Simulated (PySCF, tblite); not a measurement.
Isomers of C3H6ClO2Si (doublet state). Calculated harmonic vibrations of the isolated species, GFN2-xTB (tblite), most abundant isotopes, no scaling. This tight-binding method is rough: wavenumbers can miss measured ones by several per cent, in bad cases by 10 to 20. Modes of hydrogen on silicon can be 10 to 20 % off. One conformer each. Open shells enter through the occupations alone, without spin polarisation, and single modes of such species can be off by tens of per cent.

Electronic energies: B3LYP/pcH-1 single points on the GFN2-xTB geometries (PySCF, gas phase).

| SMILES | electronic energy, lowest = 0 (kcal/mol) |
| --- | --- |
| Cl[C]1CO[SiH2]OC1 | 31.1 |
| [CH2]O[Si@@H](Cl)OC=C | 6.6 |
| C=CO[Si](Cl)OC | 0.0 |
| [H]/[C]=C/O[Si@H](Cl)OC | 21.0 |
| Cl[C@@H]1[CH]O[SiH2]OC1 | 23.5 |

**Question.** How do GFN2-xTB zero-point energies change the relative energies?

**Answer.** 
| SMILES | ZPE (kcal/mol) | of it from modes above 1550 cm⁻¹ | electronic (kcal/mol) | with ZPE, lowest = 0 (kcal/mol) | lowest mode (cm⁻¹) | rings |
| --- | --- | --- | --- | --- | --- | --- |
| C=CO[Si](Cl)OC | 55.7 | 28.5 | 0.0 | 0.0 | 42 | 0 |
| [CH2]O[Si@@H](Cl)OC=C | 52.0 | 28.1 | 6.6 | 2.9 | 40 | 0 |
| [H]/[C]=C/O[Si@H](Cl)OC | 52.2 | 27.3 | 21.0 | 17.5 | 36 | 0 |
| Cl[C@@H]1[CH]O[SiH2]OC1 | 53.3 | 23.8 | 23.5 | 21.1 | 58 | 1 |
| Cl[C]1CO[SiH2]OC1 | 53.0 | 22.8 | 31.1 | 28.4 | 20 | 1 |

The zero-point energies span 3.7 kcal/mol, from `[CH2]O[Si@@H](Cl)OC=C` to `C=CO[Si](Cl)OC`. The order is unchanged.

**Question.** And how do the electronic energies of GFN2-xTB itself compare?

**Answer.** `C=CO[Si](Cl)OC` 4.7; `[CH2]O[Si@@H](Cl)OC=C` 9.4; `[H]/[C]=C/O[Si@H](Cl)OC` 24.5; `Cl[C@@H]1[CH]O[SiH2]OC1` 0.0; `Cl[C]1CO[SiH2]OC1` 4.7 kcal/mol, lowest = 0. Against the energies above, taken from the same isomer `C=CO[Si](Cl)OC`, the largest difference is 31.1 kcal/mol.

**Question.** What do entropy and thermal enthalpy add at 298.15 K and 1 bar (rigid rotor, harmonic oscillator, one conformer each)?

**Answer.** 
```csv
SMILES,point group,symmetry number,S (cal/(mol K)),H − H(0) (kcal/mol),ZPE + H − H(0) − TS (kcal/mol)
C=CO[Si](Cl)OC,C1,1,100.8,6.70,32.4
[CH2]O[Si@@H](Cl)OC=C,C1,1,103.3,7.05,28.3
[H]/[C]=C/O[Si@H](Cl)OC,C1,1,103.3,6.95,28.3
Cl[C@@H]1[CH]O[SiH2]OC1,C1,1,90.5,5.68,32.0
```

S holds R ln(2S + 1) for the spin.

Not tabulated: `Cl[C]1CO[SiH2]OC1` (lowest mode only 20 cm⁻¹).

Wall time of the runs with 13 atoms in the input: PySCF (5 runs), 55 to 81 s each. They ran on one thread of Arm Neoverse V1 or Arm Neoverse V2. The hosts were shared with other jobs, which can slow a run.
